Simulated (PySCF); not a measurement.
# Core-level binding energies of B(NMe3)H3

B(NMe3)H3, C₃H₁₂BN.
Structure used (PBE0-D3(BJ)/def2-SVP), in Å, numbered top down from 1:
```xyz
17
C3H12BN angstrom
B      0.0233    0.0104   -1.5913
N     -0.0023   -0.0006    0.0500
C      0.6376    1.2260    0.5504
C     -1.3986   -0.0574    0.5112
C      0.7306   -1.1790    0.5376
H      0.6410    1.2421    1.6527
H      0.0895    2.0940    0.1651
H      1.6660    1.2682    0.1714
H     -1.9358    0.8160    0.1222
H     -1.8682   -0.9624    0.1075
H     -1.4445   -0.0677    1.6126
H      0.2588   -2.0821    0.1321
H      1.7624   -1.1319    0.1694
H      0.7252   -1.2133    1.6393
H      1.2084    0.0405   -1.9042
H     -0.5861    1.0203   -1.9259
H     -0.5359   -1.0236   -1.9397
```

Level of theory: PySCF 2.14.0, delta-SCF UKS SCAN, pcX-2 on the ionised atom, pcseg-1 elsewhere, spin-free X2C. Vertical ΔSCF values, vacuum level as zero.

**Question.** List the computed XPS lines with their assignment.

**Answer.** 
```tsv
atom(s)	bonded to	level	binding energy (eV)	count
B1	N and 3 H	B 1s	193.43	1
C3/C4/C5	N and 3 H	C 1s	292.07	3
N2	3 C and B	N 1s	406.90	1
```

**Question.** Which photon wavelength matches the B 1s of B1 threshold?

**Answer.** λ = hc/E = 12398.42 eV Å / 193.43 eV = 64.098 Å.

**Question.** Which effective nuclear charge Zeff reproduces each element's mean 1s value in the hydrogen-like formula E = 13.606 eV × Zeff²?

**Answer.** B (Z = 5): mean 193.4 eV, Zeff = 3.77, Z − Zeff = 1.23; C (Z = 6): mean 292.1 eV, Zeff = 4.63, Z − Zeff = 1.37; N (Z = 7): mean 406.9 eV, Zeff = 5.47, Z − Zeff = 1.53. Means run over the listed sites, weighted by atom count.

Atoms equivalent by their bonding share one computed value, that of the first of them. Isolated species at its PBE0-D3(BJ)/def2-SVP geometry, gas phase.

Timing: the PySCF run behind this (17 atoms in its input) needed 60 s of wall time on one thread of AMD EPYC, with a peak memory of 0.59 GiB. The host was shared with other jobs.
